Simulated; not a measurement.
Reactions of C2H9GaSi (`[CH3][Ga]([CH3])[SiH3]`).

Isolated molecules relaxed with PBE0-D4/def2-TZVP; ΔE leaves out vibrations. CCSD(T)/CBS adds triple-zeta CCSD(T) − MP2 to the extrapolated MP2 energy (def2 sets, frozen cores). This one scheme is used for every species, atoms too. For atomizations the MP2-based limit and the directly extrapolated one differ by several kJ/mol either way, and by 10 to 25 for some Ge, Se and Sn compounds, so smaller differences from it don't rank the levels. Double bonds are as drawn, so ΔE can hold a change between cis and trans. Open shells (•) are unrestricted, without spin–orbit coupling. Spin–orbit coupling would lower the free atoms: a little for C, Si; clearly for Ga. Elements past krypton have def2 core potentials. Bonds to Ga, Ge, In, Nb, Se are less sure, by a few kJ/mol each and by 10 to 20 or more in all where they break to atoms, as the def2 sets lack core-valence functions. Scalar relativity is left out up to krypton. Each species was taken in one conformer, which may not be the lowest.

```
                                                                                                                                             reaction  MP2/CBS(def2) (kcal/mol)  CCSD(T)/CBS(def2) (kcal/mol)
                                                            `[CH3][Ga]([CH3])[SiH3]` + `[CH3][GeH2][F]` → `[CH3][Ga]([F])[SiH3]` + `[CH3][GeH2][CH3]`                     -10.0                          -9.9
                                                                                       `[CH3][Ga]([CH3])[SiH3]` + HCl → `[CH3][Ga]([SiH3])[Cl]` + CH₄                     -37.6                         -36.9
                                                                           `[CH3][Ga]([CH3])[SiH3]` + `CCCCCCC=O` → `[CH3][GaH][SiH3]` + `CCCCCCCC=O`                      10.3                           9.4
`[CH3][Ga]([CH3])[SiH3]` + `CC1=CC(C(F)(F)F)=[O+][In-]([CH3])([CH3])[O]1` → `CC1=CC(C(F)(F)F)=[O+][Ga-]([CH3])([CH3])[O]1` + `[CH3][In]([CH3])[SiH3]`                      -5.5                          -5.3
                                          `[CH3][Ga]([CH3])[SiH3]` + `[F][Nb](=[S])([Cl])[Cl]` → `[CH3][Ga]([SiH3])[Cl]` + `[CH3][Nb]([F])(=[S])[Cl]`                       5.3                           2.3
                                                                                 `[CH3][Ga]([CH3])[SiH3]` + `OO` → `O[SiH3]` + `[CH3][Ga]([CH3])[OH]`                    -124.6                        -117.3
                                                            `[CH3][Ga]([CH3])[SiH3]` + `C/C=C(\F)[SeH]` → `[CH3][Ga]([CH3])[SeH]` + `C/C=C(\F)[SiH3]`                     -37.0                         -35.6
                                                                                      `[CH3][Ga]([CH3])[SiH3]` + NH₃ → `[CH3][Ga]([CH3])[NH2]` + SiH₄                     -11.2                          -9.7
                                                                                                   `[CH3][Ga]([CH3])[SiH3]` → 2 C• + Ga• + 9 H• + Si•                    1020.3                        1021.8
                                                            `[CH3][Ga]([CH3])[SiH3]` + `C[CH2][InH][OH]` → `C[CH2][InH][O][SiH3]` + `[CH3][GaH][CH3]`                     -24.0                         -22.5
```

Largest T1 diagnostic: 0.023, for `[CH3][Nb]([F])(=[S])[Cl]`.

Wall-clock times of runs on species here (2 to 25 atoms): PBE0-D4/def2-TZVP relaxation (27 runs), 0.65 s to 3.4 min each on 2 to 11 threads, plus one NVIDIA H100 GPU for 5 of the runs; PBE0-D4/def2-TZVP vibrational analysis (22 runs), 1.5 s to 4.2 min each on 2 to 4 threads, plus one NVIDIA H100 GPU for one of the runs. They ran on various AMD EPYC, Arm Neoverse and Intel Xeon processors (where recorded). Some hosts and some GPUs were shared, and the program was a development build.
